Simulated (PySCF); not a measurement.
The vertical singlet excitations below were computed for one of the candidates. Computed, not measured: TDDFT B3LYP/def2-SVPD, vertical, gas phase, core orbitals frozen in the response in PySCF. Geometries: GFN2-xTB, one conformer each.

| state | ν̃ (cm⁻¹) | f | main configurations (H = HOMO, L = LUMO) |
| --- | --- | --- | --- |
| S1 | 43760 | 0.033 | H→L (98%) |
| S2 | 45610 | 0.010 | H→L+1 (97%) |
| S3 | 47290 | 0.049 | H-1→L (86%) |
| S4 | 48040 | 0.018 | H→L+2 (96%) |
| S5 | 50310 | 0.0088 | H-1→L+1 (49%), H→L+3 (44%) |
| S6 | 50640 | 0.030 | H→L+3 (49%), H-1→L+1 (28%), H-1→L+2 (12%) |
| S7 | 52470 | 0.0003 | H-2→L (83%) |
| S8 | 53050 | 0.0010 | H→L+4 (82%) |

Triplets computed (Tamm–Dancoff): 4.98, 5.22, 5.39 eV.

Orbital energies (eV): HOMO-3 -8.90, HOMO-2 -8.70, HOMO-1 -8.12, HOMO -7.58, LUMO -1.32, LUMO+1 -1.03, LUMO+2 -0.81.

Question: Which structure fits?
A. `F[Si@@H]1O[SiH2][SiH2][SiH2][SiH2]1`
B. `C=C[C@@H]1CCO[Si@H]1F`
C. `C#C[C@@H]1CCO[Si@H]1F`

Answer: A. Its S1, at 5.43 eV, is the lowest among the candidates; the nearest of the others has S1 at 6.32 eV. S1 is HOMO→LUMO (98%). Löwdin shares by element: HOMO silicon 40% or more, oxygen 20% (atoms not listed hold the other 41%); LUMO silicon 61% or more (atoms not listed hold the other 39%). At the same level the other candidates give, for their lowest levels:
- `C=C[C@@H]1CCO[Si@H]1F`: 6.34 eV (f 0.057); 6.59 eV (f 0.006); 6.71 eV (f 0.162); 6.89 eV (f 0.034); 7.13 eV (f 0.147); T1 4.39 eV; HOMO -7.04, LUMO -0.18 eV
- `C#C[C@@H]1CCO[Si@H]1F`: 6.32 eV (f 0.004); 6.65 eV (f 0.008); 6.82 eV (f 0.005); 6.95 eV (f 0.011); 7.05 eV (f 0.019); T1 5.46 eV; HOMO -7.44, LUMO 0.14 eV

Cost: 3 timed runs behind this (TDDFT B3LYP/def2-SVPD; inputs of 15 to 17 atoms) took 55 to 94 s of wall time each, on one thread of Arm Neoverse N1 or Arm Neoverse V2. The hosts were shared with other jobs, which can slow a run.
